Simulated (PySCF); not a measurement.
A species of formula C4H10O2SSi2 has this rotational fingerprint, computed with PBE0/pcSseg-1 in PySCF (dipole) on a GFN2-xTB geometry, gas phase:

* Rotational constants: A = 1326, B = 558.6, C = 416.6 MHz
* Dipole components: |μa| = 0.79 D, |μb| = 4.45 D, |μc| = 0.45 D
* Inertial defect: -72.75 u·Å²
* κ: -0.69

Question: Which structure is it? (One computed conformer of each.)
A. `[CH3:1][S:2][Si@@H:3]1[C@H:4]([CH:5]=[O:6])[C@H:7]1[O:8][SiH3:9]` with C1–S2–Si3–C4 157°, Si3–C4–C5–O6 124°, C4–C7–O8–Si9 -74°
B. `[CH3:1][S:2][Si@@H:3]1[C@H:4]([CH:5]=[O:6])[C@@H:7]1[O:8][SiH3:9]` with C1–S2–Si3–C4 60°, Si3–C4–C5–O6 -46°, C4–C7–O8–Si9 73°
C. `[CH3:1][O:2][SiH2:3][CH2:4][C:5](=[C:6]=[O:7])[S:8][SiH3:9]` with C1–O2–Si3–C4 180°, O2–Si3–C4–C5 50°, Si3–C4–C5–C6 63°, C4–C5–S8–Si9 82°

Answer: A. It is CS[Si@@H]1[C@H](C=O)[C@H]1O[SiH3], an asymmetric top, point group C1. The candidates at the same level (rigid rotor, commonest isotopes):

```
                            SMILES  A (MHz)  B (MHz)  C (MHz)  μa (D)  μb (D)  μc (D)  Δ (u·Å²)  point group           rotor
 CS[Si@@H]1[C@H](C=O)[C@H]1O[SiH3]     1326    558.6    416.6    0.79    4.45    0.45    -72.75           C1  asymmetric top
CS[Si@@H]1[C@H](C=O)[C@@H]1O[SiH3]     1466    721.4    672.8    0.92    1.58    1.73   -293.97           C1  asymmetric top
           CO[SiH2]CC(=C=O)S[SiH3]     1101    782.2    594.7    3.39    1.24    0.42   -255.29           C1  asymmetric top
```

`CO[SiH2]CC(=C=O)S[SiH3]` has C 43 % too high; `CS[Si@@H]1[C@H](C=O)[C@@H]1O[SiH3]` has C 62 % too high. No structure here is proved a minimum.

Timing: 3 timed runs behind this (PBE0/pcSseg-1 NMR shielding; inputs of 19 atoms) needed 95 s to 1.9 min of wall time each, on one thread of Arm Neoverse N1. The hosts were shared with other jobs.
